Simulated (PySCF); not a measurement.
IRb, charge -1, doublet, at the geometry of the source list (a state made from the parent by changing its charge; the spin is typed, not shown lowest) (core potentials on I, Rb) (in this run its highest filled SCF level lies above zero, so its values depend strongly on the basis, on diffuse functions most of all). Base run: PySCF with DF-TPSS/def2-TZVPD.

Input for PySCF:
```python
from pyscf import gto, scf, dft
import numpy

mol = gto.M(
    atom='''
Rb   -1.089600   -0.774000   -0.928300
I     1.089600    0.774000    0.928300
''',
    basis='def2-tzvpd',
    ecp={'I': 'def2-tzvpd', 'Rb': 'def2-tzvpd'},
    charge=-1,
    spin=1,
    verbose=4,
)
print('smallest overlap eigenvalue', numpy.linalg.eigvalsh(mol.intor('int1e_ovlp'))[0])

mf = dft.UKS(mol)
mf.xc = 'tpss'
mf = mf.density_fit(auxbasis='def2-universal-jkfit')
mf.kernel()
mf.analyze()
```

Each row names what was changed in the base input. In the `remove_linear_dep_` rows, `lindep`, which decides whether the removal is switched on at all, was set to the same value as `threshold`, as in `scf.addons.remove_linear_dep_(mf, threshold=1e-2, lindep=1e-2)`.

```csv
change,ΔE vs base (mEh),basis functions,orbitals kept,SCF cycles,outcome
base,0.000,92,92,14,converged
remove_linear_dep_ threshold = 1e-6,0.000,92,92,14,converged
remove_linear_dep_ threshold = 1e-2,-,92,-,50,not converged
remove_linear_dep_ threshold = 1e-8,0.000,92,92,14,converged
remove_linear_dep_ threshold = 1e-3,0.000,92,92,14,converged
remove_linear_dep_ threshold = 1e-4,0.000,92,92,14,converged
cart = on,-1.529,105,105,15,converged
remove_linear_dep_ threshold = 1e-5,0.000,92,92,14,converged
```

Open shells are given as the SCF converged; they aren't shown to be the lowest states, and a large step between rows can be another state.
